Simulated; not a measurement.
Input (CCSD(T)/cc-pwCVTZ): A basis named .json is the Basis Set Exchange file of that set.

Input:
```yaml
crystal:
  periodic: [false, false, false]
  atoms:
    - {symbol: Si, position_ang: [-0.08497619, -0.52288476, 0.02360404]}
    - {symbol: O, position_ang: [-0.03550231, 1.04350028, -0.04212334]}
    - {symbol: H, position_ang: [1.47368503, -1.02761551, 0.00653007]}
basis:
  gaussian:
    orbitals: cc-pwCVTZ.json
total_charge: -1
magnetization: {spin_polarized: false}
correlation: {method: ccsd_t, electrons: outside_noble_gas}
```

Output:

```
WARN dft: RAYON_NUM_THREADS=1 ignored (pool sized by the plan → 1); use --threads N
Functional definition: HF
integrals: 0.16 GiB planned
682 factors; integrals over basis functions are off by at most 1.0e-3 eV
mean field: 0.23 GiB planned
mean field evaluation 1: about -9915.3281 eV, gradient 1.4e1 eV
mean field evaluation 2: about -9915.3318 eV, gradient 1.4e1 eV
mean field evaluation 4: about -9915.9846 eV, gradient 2.0e0 eV
mean field evaluation 8: about -9915.9991 eV, gradient 1.0e-3 eV
mean field evaluation 16: about -9915.9962 eV, gradient 9.3e-1 eV
mean field -9915.99913632 eV, -364.4062469541 hartree, gradient 8.1e-6 eV, S^2 0.000000; 0 other end points of the search recorded, 0 dependent functions left out; unrestricted orbitals would lower it
6 core orbitals not correlated
reference -9915.99913632 eV, -364.4062469541 hartree; 6, 6 occupied and 104, 104 virtual orbitals, 682 factors
second order -10.08549839 eV of doubles, -0.00000000 eV of singles
coupled cluster: 0.34 GiB planned
cycle   1  -9.88607360 eV  change    2.0e-1 eV  update   1.1e-1
cycle   2  -10.24413421 eV  change   -3.6e-1 eV  update   4.5e-2
cycle   3  -10.37474242 eV  change   -1.3e-1 eV  update   2.4e-2
cycle   4  -10.35581364 eV  change    1.9e-2 eV  update   6.4e-3
cycle   5  -10.35641074 eV  change   -6.0e-4 eV  update   2.9e-3
cycle   6  -10.35738492 eV  change   -9.7e-4 eV  update   9.8e-4
cycle   7  -10.35667459 eV  change    7.1e-4 eV  update   4.0e-4
cycle   8  -10.35670657 eV  change   -3.2e-5 eV  update   1.5e-4
cycle   9  -10.35679145 eV  change   -8.5e-5 eV  update   5.5e-5
cycle  10  -10.35676460 eV  change    2.7e-5 eV  update   2.7e-5
cycle  11  -10.35676884 eV  change   -4.2e-6 eV  update   1.0e-5
perturbative correction -0.48266041 eV, -0.0177374427 hartree
Total energy: -9926.83856556 eV, -364.8045886315 hartree
```
